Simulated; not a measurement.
The multiplicity was assumed; other spin states weren't computed. def2 core potentials replace the inner electrons of Mo, W. The geometry has C4v symmetry (within 0.05 Å) and had no frequency check at the DFT level, so a distortion to lower symmetry isn't ruled out.

Species: MoW(HCO2)4 (charge 0, multiplicity 1).

The numbers are results of r2SCAN-D4/def2-SVP run with an electronic-structure code, not measurements. No frequencies were computed at this level.

Input:
```yaml
crystal:
  periodic: [false, false, false]
  atoms:
    - { symbol: Mo, position_ang: [0.000533, -0.001797, 1.158766] }
    - { symbol: W, position_ang: [-0.000647, 0.001851, -1.24976] }
    - { symbol: O, position_ang: [1.970317, -0.003661, 1.090532] }
    - { symbol: O, position_ang: [2.072805, -0.00037, -1.126442] }
    - { symbol: C, position_ang: [2.60212, -0.002865, -0.00145] }
    - { symbol: H, position_ang: [3.707021, -0.003216, 0.054507] }
    - { symbol: O, position_ang: [0.002762, 1.968102, 1.094885] }
    - { symbol: O, position_ang: [0.000958, 2.075045, -1.121872] }
    - { symbol: C, position_ang: [0.002148, 2.602102, 0.004188] }
    - { symbol: H, position_ang: [0.004005, 3.706884, 0.062368] }
    - { symbol: O, position_ang: [-1.969294, -0.000176, 1.092564] }
    - { symbol: O, position_ang: [-2.073972, 0.00433, -1.124302] }
    - { symbol: C, position_ang: [-2.602179, 0.003037, 0.001215] }
    - { symbol: H, position_ang: [-3.707019, 0.002944, 0.058271] }
    - { symbol: O, position_ang: [-0.0014, -1.9715, 1.088494] }
    - { symbol: O, position_ang: [-0.002294, -2.071694, -1.128583] }
    - { symbol: C, position_ang: [-0.00217, -2.602181, -0.004142] }
    - { symbol: H, position_ang: [-0.003894, -3.707134, 0.050661] }
basis:
  gaussian: { orbitals: def2-svp }
hamiltonian:
  xc: r2scan
  dispersion: d4
relax:
  max_steps: 150
```

Output:

```
Functional definition: r2SCAN
2618 factors; their error is unknown
mean field evaluation 1: about -24230.4427 eV, gradient 1.2e2 eV
mean field evaluation 2: about -23706.8963 eV, gradient 4.2e2 eV
mean field evaluation 4: about -24249.3077 eV, gradient 5.1e1 eV
mean field evaluation 8: about -24253.6708 eV, gradient 2.4e1 eV
mean field evaluation 16: about -24254.6143 eV, gradient 1.7e-1 eV
mean field -24254.61435285 eV, -891.3406370990 hartree, gradient 5.4e-5 eV, S^2 0.000000; 0 other end points of the search recorded, 0 dependent functions left out
reference -24254.61437872 eV, -891.3406380500 hartree; 60, 60 occupied and 191, 191 virtual orbitals, 2618 factors
relax step   1: F+E_penalty+E_count = -24254.84430661 eV  Δ(F+E_penalty+E_count) = +0.000e0 eV  max|allowed force component| = 5.716e0 eV/Å  Δτ_max = 0.0000 Å  (40 SCF iters, accepted)
these checks for a lower state are left out or cut short: starts, cluster_reference, orbital_swaps, neighbouring_geometries, increment
2618 factors; their error is unknown
mean field evaluation 32: about -24255.8548 eV, gradient 1.1e-4 eV
mean field -24255.85479457 eV, -891.3862224915 hartree, gradient 2.6e-5 eV, S^2 0.000000; 0 other end points of the search recorded, 0 dependent functions left out
reference -24255.85482081 eV, -891.3862234557 hartree; 60, 60 occupied and 191, 191 virtual orbitals, 2618 factors
relax step   2: F+E_penalty+E_count = -24256.08083569 eV  Δ(F+E_penalty+E_count) = -1.237e0 eV  max|allowed force component| = 4.211e0 eV/Å  Δτ_max = 0.1967 Å  (48 SCF iters, accepted)
these checks for a lower state are left out or cut short: starts, cluster_reference, orbital_swaps, neighbouring_geometries, increment
2618 factors; their error is unknown
mean field -24256.05224004 eV, -891.3934784787 hartree, gradient 9.6e-6 eV, S^2 0.000000; 0 other end points of the search recorded, 0 dependent functions left out
reference -24256.05226655 eV, -891.3934794531 hartree; 60, 60 occupied and 191, 191 virtual orbitals, 2618 factors
relax step   3: F+E_penalty+E_count = -24256.27603554 eV  Δ(F+E_penalty+E_count) = -1.952e-1 eV  max|allowed force component| = 8.712e-1 eV/Å  Δτ_max = 0.0984 Å  (42 SCF iters, accepted)
these checks for a lower state are left out or cut short: starts, cluster_reference, orbital_swaps, neighbouring_geometries, increment
2618 factors; their error is unknown
mean field -24256.12800128 eV, -891.3962626530 hartree, gradient 9.9e-6 eV, S^2 0.000000; 0 other end points of the search recorded, 0 dependent functions left out
reference -24256.12802765 eV, -891.3962636220 hartree; 60, 60 occupied and 191, 191 virtual orbitals, 2618 factors
relax step   4: F+E_penalty+E_count = -24256.35126988 eV  Δ(F+E_penalty+E_count) = -7.523e-2 eV  max|allowed force component| = 8.770e-1 eV/Å  Δτ_max = 0.0434 Å  (44 SCF iters, accepted)
these checks for a lower state are left out or cut short: starts, cluster_reference, orbital_swaps, neighbouring_geometries, increment
2618 factors; their error is unknown
mean field -24256.14930137 eV, -891.3970454170 hartree, gradient 1.0e-5 eV, S^2 0.000000; 0 other end points of the search recorded, 0 dependent functions left out
reference -24256.14932771 eV, -891.3970463848 hartree; 60, 60 occupied and 191, 191 virtual orbitals, 2618 factors
relax step   5: F+E_penalty+E_count = -24256.37301655 eV  Δ(F+E_penalty+E_count) = -2.175e-2 eV  max|allowed force component| = 6.274e-2 eV/Å  Δτ_max = 0.0306 Å  (38 SCF iters, accepted)
these checks for a lower state are left out or cut short: starts, cluster_reference, orbital_swaps, neighbouring_geometries, increment
2618 factors; their error is unknown
mean field evaluation 64: about -24256.1494 eV, gradient 2.3e-5 eV
mean field -24256.14935935 eV, -891.3970475475 hartree, gradient 2.3e-5 eV, S^2 0.000000; 0 other end points of the search recorded, 0 dependent functions left out
reference -24256.14938568 eV, -891.3970485153 hartree; 60, 60 occupied and 191, 191 virtual orbitals, 2618 factors
relax step   6: F+E_penalty+E_count = -24256.37307716 eV  Δ(F+E_penalty+E_count) = -6.060e-5 eV  max|allowed force component| = 6.718e-2 eV/Å  Δτ_max = 0.0010 Å  (28 SCF iters, accepted)
these checks for a lower state are left out or cut short: starts, cluster_reference, orbital_swaps, neighbouring_geometries, increment
2618 factors; their error is unknown
mean field -24256.14990425 eV, -891.3970675721 hartree, gradient 9.4e-6 eV, S^2 0.000000; 0 other end points of the search recorded, 0 dependent functions left out
reference -24256.14993060 eV, -891.3970685405 hartree; 60, 60 occupied and 191, 191 virtual orbitals, 2618 factors
relax step   7: F+E_penalty+E_count = -24256.37363044 eV  Δ(F+E_penalty+E_count) = -5.533e-4 eV  max|allowed force component| = 3.022e-3 eV/Å  Δτ_max = 0.0032 Å  (39 SCF iters, accepted)
2618 factors; their error is unknown
mean field -24256.14990425 eV, -891.3970675721 hartree, gradient 1.1e-5 eV, S^2 0.000000; 1 other end points of the search recorded, 0 dependent functions left out
reference -24256.14993060 eV, -891.3970685405 hartree; 60, 60 occupied and 191, 191 virtual orbitals, 2618 factors
Total energy: -24256.37365679 eV, -891.4052903265 hartree
Atom 0 at     0.000538    -0.001646     1.067753 Å, force    -0.000035     0.000041     0.002175 eV/Å
Atom 1 at    -0.000547     0.001769    -1.065266 Å, force     0.000109     0.000068    -0.000414 eV/Å
Atom 2 at     2.090137    -0.003787     1.115197 Å, force    -0.002433    -0.000253     0.000769 eV/Å
Atom 3 at     2.076726    -0.000170    -1.114882 Å, force    -0.000459    -0.000386     0.001973 eV/Å
Atom 4 at     2.695440    -0.002731     0.002907 Å, force     0.000235     0.000093    -0.002880 eV/Å
Atom 5 at     3.799228    -0.004129    -0.009366 Å, force    -0.000245     0.000302    -0.000242 eV/Å
Atom 6 at     0.002516     2.087842     1.119622 Å, force    -0.000214    -0.002432     0.000688 eV/Å
Atom 7 at     0.001408     2.079143    -1.110487 Å, force    -0.000377    -0.000571     0.002014 eV/Å
Atom 8 at     0.002486     2.695491     0.008612 Å, force     0.000374     0.000366    -0.002937 eV/Å
Atom 9 at     0.003462     3.799302    -0.001332 Å, force    -0.000005    -0.000236    -0.000206 eV/Å
Atom 10 at    -2.089011     0.000141     1.117351 Å, force     0.002436    -0.000012     0.000682 eV/Å
Atom 11 at    -2.077866     0.003700    -1.112740 Å, force     0.000429    -0.000025     0.001872 eV/Å
Atom 12 at    -2.695444     0.002450     0.005680 Å, force    -0.000306     0.000677    -0.002868 eV/Å
Atom 13 at    -3.799246     0.003578    -0.005475 Å, force     0.000300    -0.000323    -0.000201 eV/Å
Atom 14 at    -0.001435    -2.091279     1.112938 Å, force     0.000422     0.002301     0.000771 eV/Å
Atom 15 at    -0.002526    -2.075453    -1.117131 Å, force     0.000301     0.000504     0.002048 eV/Å
Atom 16 at    -0.002505    -2.695374    -0.000006 Å, force    -0.000668    -0.000318    -0.003022 eV/Å
Atom 17 at    -0.003561    -3.799147    -0.013475 Å, force     0.000138     0.000204    -0.000220 eV/Å
Dipole moment:    -0.000026     0.000016    -0.037690 e Å
```

Cost: roughly 6 core-minutes.
